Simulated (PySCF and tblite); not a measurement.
Results of a calculation; reference values are marked as such.
C₇H₁₅B, numbered as in [CH3:1][CH2:2][B:3]1[CH2:4][CH2:5][CH2:6][CH2:7][CH2:8]1.

The ensemble was built from 90 distance-geometry starts (ETKDG and KDG, UFF, GFN2-xTB) and rests on PBE0-D3(BJ)/def2-SVP geometries. Free energies are B3LYP-D3(BJ)/def2-SVPD (IEF-PCM, chloroform) single points with GFN2-xTB rigid-rotor and vibrational terms (modes under about 100 cm⁻¹ blended into free rotors). Symmetry numbers and mirror images are counted. Conformers within 3 kcal/mol (GFN2-xTB free energy) were kept, 6 at most. Run with PySCF (density fitting) and tblite.

Rotational constants are equilibrium values for the commonest isotopes; dipoles come from the energy level named and are polarised by its solvent model.

Torsions listed: C1–C2–B3–C4. The 6-ring runs over atoms 3–4–5–6–7–8. Of a mirror pair one member is shown.

```csv
conformer,shape,symmetry
1,"6-ring flattened chair (ring torsions 42, -60, 59, -41, 25, -26°); 162°",C1 (pair)
2,"6-ring flattened chair (ring torsions -41, 59, -60, 41, -24, 24°); 91°",Cs
3,"6-ring twist-boat (ring torsions -56, 36, 21, -57, 36, 19°); 10°",C1 (pair)
```

Question: Give the rotational constants and dipole components.

Answer: 
```csv
conformer,A (MHz),B (MHz),C (MHz),abs μa (D),abs μb (D),abs μc (D),κ,Ic−Ia−Ib (u Å²)
1,3683,1244,986,0.01,0.07,0.07,-0.81,-30.7
2,3388,1301,1088,0.01,0.00,0.14,-0.81,-73.0
3,3717,1241,1005,0.02,0.08,0.03,-0.83,-40.0
```

Cost: the run behind this (23 atoms in its input) took 23 min of wall time on one thread of Intel Xeon at 2.5 GHz. The host was shared with other jobs.
